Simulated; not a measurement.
Consider the substitution at a C–C bond: `CC(C)CCCl` + `C[O][In]([OH])[OH]` → `C[O][In]([OH])[O]C(C)C` + `CCCl`.

Computed with an electronic-structure code on PBE0-D4/def2-TZVP structures; ΔE is electronic, products minus reactants. CBS: MP2 limit from def2 TZ/QZ plus the TZ coupled-cluster correction, frozen cores. Functionals use def2-TZVPP. Elements past krypton have def2 core potentials. For In outer-core shells are correlated without core-valence functions, which leaves a few kJ/mol of doubt a bond. Each species was taken in one conformer, which may not be the lowest.

| level | ΔE (kJ/mol) |
| --- | --- |
| PBE-D4 | 25.3 |
| r2SCAN-D4 | 23.6 |
| PBE | 24.8 |
| r2SCAN | 23.3 |
| HF/def2-TZVPP | 24.4 |
| MP2/def2-TZVPP | 36.9 |
| MP2/def2-QZVPP | 37.2 |
| CCSD/CBS(def2) | 31.3 |

(1) What does CCSD(T)/CBS give? (Estimate.)

Largest T1 diagnostic among the species: 0.017.

Answers

(1) The program gave: +30.3 kJ/mol. The listed levels differ from it by -5.0, -6.7, -5.5, -7.0, -5.9, 6.6, 6.9, 1.0 kJ/mol.

From PBE to PBE0 (25 % exact exchange), in def2-TZVPP and without D4, ΔE moves by +4.4 kJ/mol. In def2-TZVPP, CCSD(T) changes the Hartree–Fock value by +5.4 kJ/mol (the triples alone add −1.0 kJ/mol) and MP2 changes it by +12.6 kJ/mol.

CCSD(T)/CBS has its own doubt, a few kJ/mol and more with outer-core shells, so smaller differences from it don't rank the levels.

Wall-clock times of runs on species here (8 to 19 atoms): MP2/def2-QZVPP single point (4 runs), 4.1 to 24 s each on 2 to 4 threads, plus one NVIDIA H100 GPU for 3 of the runs; PBE0-D4/def2-TZVP vibrational analysis, 66 s on 2 threads. They ran on AMD EPYC 7R13 or Arm Neoverse V1 (where recorded). Some hosts and some GPUs were shared with other jobs. The program was a development build.
